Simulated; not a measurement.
Ionisation ladder of astatine, from At LXIV to At LXXII. Each ion is in the ground configuration listed by NIST, and IE = E(next ion) - E(this ion). All-electron calculation, scalar-relativistic Kohn-Sham, PBE, spin-polarised, spherical densities, finite nucleus; open shells are filled with parallel spins first (spin-orbit coupling, left out, can overturn this in heavy ions); Fermi nuclear charge, rms radius 5.5391 fm. Program: a radial shooting solver on a logarithmic mesh with Libxc functionals.

species	configuration	E (hartree)	IE, Delta-SCF (eV)	-e(HOMO) (eV)	HOMO	<r> HOMO (bohr)	IE, NIST (eV)	kind	error (eV)
At LXIV	[Ar] 3d4	-18779.1829	7006.1	6929.3	3d up	0.142	7068	theory	-61.9
At LXV	[Ar] 3d3	-18521.7126	7167.5	7090.3	3d up	0.141	7230	theory	-62.5
At LXVI	[Ar] 3d2	-18258.3118	7329.6	7252.1	3d up	0.140	7410	theory	-80.4
At LXVII	[Ar] 3d1	-17988.9553	7492.1	7414.4	3d up	0.139	7570	theory	-77.9
At LXVIII	[Ar]	-17713.6269	8229.4	8163.0	3p	0.156	8030	theory	+199.4
At LXIX	[Ne] 3s2 3p5	-17411.2002	8372.5	8306.5	3p down	0.155	8180	theory	+192.5
At LXX	[Ne] 3s2 3p4	-17103.5173	8513.1	8448.3	3p down	0.155	8330	theory	+183.1
At LXXI	[Ne] 3s2 3p3	-16790.6660	8699.1	8630.4	3p up	0.154	8480	theory	+219.1
At LXXII	[Ne] 3s2 3p2	-16470.9799	8845.0	8776.8	3p up	0.153	9330	theory	-485.0

Reference values: NIST Atomic Spectra Database (exp. = measured, semi-emp. = semi-empirical, theory = theoretical value adopted there). The ionisation energy per charge of the ion left behind rises most, in proportion, at At LXVIII ([Ar]), from 111.82 to 121.02 eV. Open shells are spherical and high-spin; term and fine-structure splittings are not resolved. Spin-orbit splitting is averaged out at the scalar-relativistic level.

Timing: 10 timed runs behind this needed 0.11 to 4.1 s of wall time each (median 0.12 s), on one thread (processor not recorded).
